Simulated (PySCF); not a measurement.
Identify the unknown among the candidates.

| technique | computed result |
| --- | --- |
| UV, strongest line | among the 6 lowest singlet transitions: S2 at 5.96 eV (208 nm, f = 0.106) [TDDFT CAM-B3LYP/def2-SVPD] |
| Dipole | 4.51 D [CAM-B3LYP/def2-SVPD] |
| Rotational structure | rotational constants A, B, C: 5.600, 1.692, 1.387 GHz [PBE0-D3(BJ)/def2-SVP] |
| Polarisability | 76.7 au [CAM-B3LYP/def2-SVPD] |
| UV, first state | lowest singlet excitation: 4.82 eV (257 nm, f = 0.002) [TDDFT CAM-B3LYP/def2-SVPD] |

Gas-phase values; electronic properties from PySCF, density fitting. Levels stand in brackets. Geometry: PBE0-D3(BJ)/def2-SVP, one conformer, isolated molecule.

Question: Which candidate is it?
A. `CC#C[SiH2]N`
B. `C=C[SiH2]C(=O)O`
C. `C=C[SiH2]C(N)=O`

Answer: C. It is `C=C[SiH2]C(N)=O`. Numbering: `[CH2:1]=[CH:2][SiH2:3][C:4]([NH2:5])=[O:6]`. Its formula, C3H7NOSi, gives 2 degrees of unsaturation: 0 rings and 2 π bonds in the structure found. The optimised geometry has point group C1 and is an asymmetric top.

The others, at the same levels:
- `CC#C[SiH2]N` fails: its computed lowest singlet excitation is 5.80 eV (214 nm, f = 0.000) (against 4.82 eV), static isotropic polarisability is 72.3 au (against 76.7 au) and rotational constant A is 13.952 GHz (against 5.600 GHz).
- `C=C[SiH2]C(=O)O` fails: its computed lowest singlet excitation is 5.12 eV (242 nm, f = 0.003) (against 4.82 eV), strongest line among the 6 lowest singlet transitions is S3 at 7.01 eV (177 nm, f = 0.278) (against S2 at 5.96 eV) and static isotropic polarisability is 71.6 au (against 76.7 au).

Each candidate is one conformer, not necessarily the lowest. The conformers computed, where there is a choice (atom-mapped SMILES and torsion angles):
- `[CH2:1]=[CH:2][SiH2:3][C:4]([NH2:5])=[O:6]`: C1–C2–Si3–C4 -102°, C2–Si3–C4–N5 13°, H–N5–C4–Si3 0°, H–N5–C4–Si3 178°
- `[CH3:1][C:2]#[C:3][SiH2:4][NH2:5]`: H–N5–Si4–C3 -68°, H–N5–Si4–C3 69°
- `[CH2:1]=[CH:2][SiH2:3][C:4](=[O:5])[OH:6]`: C1–C2–Si3–C4 128°, C2–Si3–C4–O5 17°, H–O6–C4–Si3 -178°

Wall time of the runs with 12 to 13 atoms in the input: TDDFT CAM-B3LYP/def2-SVPD (3 runs), 22 to 88 s each; PBE0-D3(BJ)/def2-SVP geometry optimisation (2 runs), 13 s to 2.9 min each. They ran on one thread (processor not recorded). This isn't a like-for-like benchmark.
